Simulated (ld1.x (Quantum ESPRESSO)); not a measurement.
**Po: what ld1.x (Quantum ESPRESSO) 7.5 does with a changed input**

Command:

```bash
ld1.x < Po.in > Po.out
```

Input:

```
&input
   title='Po', zed=84., rel=1, dft='PBE', iswitch=3,
   config='[Xe] 4f14 5d10 6s2 6p2',
   nld=3, rlderiv=1.95, eminld=-6.0, emaxld=5.0, deld=0.02
 /
 &inputp
   pseudotype=2, tm=.false., rho0=0.005, lloc=0,
   nlcc=.true., rcore=4.00,
   file_pseudopw='Po.UPF', file_wfcaegen='ae.wfc', file_wfcncgen='nc.wfc', file_beta='beta', file_chi='chi'
 /
3
6P  2  1   2.00   0.00  1.80  1.80  0.0
5D  3  2  10.00   0.00  1.55  1.55  0.0
6S  1  0   2.00   0.00  1.60  1.60  0.0
 &test
   configts(1)='5d10 6s2 6p2'
 /
```

This is an input that runs to its end, with one change: rcore set to 4.00 bohr.

Q: How does the run end?

A: The program runs through. The occupied levels of the test differ from the all-electron ones by at most 0.00001 Ry (unchanged input: 0.00001 Ry).

```

      Wfc   5D  rcut= 1.559  Estimated cut-off energy=       97.62 Ry
      This function has    0 nodes for 0 < r <    1.559

     ------------------- End of pseudopotential generation -------------------

     Computing logarithmic derivative in   1.94051
     Computing logarithmic derivative in   1.94051
     Computing the partial wave expansion
       no projector for channel:   0
     R is outside the sphere for l=    1 j= 0.00
     R is outside the sphere for l=    2 j= 0.00

     ---------------------- Testing the pseudopotential ----------------------

     Po
     scalar relativistic calculation

     atomic number is 84.00   valence charge is 16.00
     dft =PBE   lsd =0 sic =0 latt =0  beta=0.20 tr2=1.0E-14
     mesh =1283 r(mesh) =  98.90732 xmin = -7.00 dx = 0.01250

     n l     nl             e AE (Ry)        e PS (Ry)    De AE-PS (Ry)
     3 2     5D   1(10.00)       -3.78316       -3.78316        0.00001
     1 0     6S   1( 2.00)       -2.49657       -2.49657        0.00000
     2 1     6P   1( 2.00)       -1.55497       -1.55497        0.00000

     eps = 9.9E-15  iter = 20

     Etot =  -44383.513257 Ry,  -22191.756629 Ha, -603868.461099 eV
     Etotps =  -162.798712 Ry,     -81.399356 Ha,   -2214.989310 eV

     Ekin =      87.090581 Ry,      43.545290 Ha,    1184.927719 eV
     Encl =    -249.612802 Ry,    -124.806401 Ha,   -3396.155181 eV
     Ehrt =     121.811105 Ry,      60.905553 Ha,    1657.324518 eV
     Ecxc =     -16.515413 Ry,      -8.257707 Ha,    -224.703644 eV
     (Ecc =      -0.000000 Ry,      -0.000000 Ha,      -0.000002 eV)
     Epseu=    -105.572183 Ry,     -52.786091 Ha,   -1436.382721 eV

     ---------------------- End of pseudopotential test ----------------------
```

Cost: of two timed runs behind this, the shorter took 0.61 s of wall time and the longer 3.3 s, on one thread (processor not recorded).
